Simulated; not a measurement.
GaMe2Br (C2H6BrGa). Total charge 0; triplet. Geometry r2SCAN-D4/def2-SVP, that of the neutral singlet; atoms count from 1.

```xyz
10

Ga   -0.3879    0.0357    0.3770
C     0.8641    1.5375    0.3241
H     0.7732    2.0657   -0.6395
H     1.9018    1.1737    0.3997
H     0.6737    2.2516    1.1373
C    -0.4484   -1.5739   -0.7323
H     0.4407   -2.1954   -0.5336
H    -0.4270   -1.3065   -1.8012
H    -1.3473   -2.1721   -0.5280
Br   -2.0429    0.1837    1.9965
```

At PBE0-D4/def2-TZVP a singlet of charge 0 lies 5.01 eV below the triplet at the same geometry.

(1) Estimate the Mulliken populations from the PBE0/def2-TZVP orbitals of the program.

(2) Where does the spin sit?

(3) And the Mayer bond orders between bonded heavy atoms (over 0.3)?

Answers

(1) 
| atom | charge (e) | spin (α − β) |
| --- | --- | --- |
| Ga1 | -0.01 | 1.05 |
| C2 | -0.45 | 0.26 |
| H3 | 0.18 | 0.01 |
| H4 | 0.17 | 0.00 |
| H5 | 0.17 | 0.00 |
| C6 | -0.45 | 0.26 |
| H7 | 0.18 | 0.01 |
| H8 | 0.17 | 0.00 |
| H9 | 0.17 | 0.00 |
| Br10 | -0.13 | 0.40 |
Mulliken values and Mayer orders depend strongly on the basis.

(2) Summed by element: Ga 1.05, C 0.52, H 0.03, Br 0.40, of 2 unpaired in all. Largest on single atoms: Ga1 1.05, Br10 0.40, C2 0.26.

(3) Ga1–C2 0.85 (1.96 Å); Ga1–C6 0.85 (1.96 Å); Ga1–Br10 0.90 (2.32 Å).
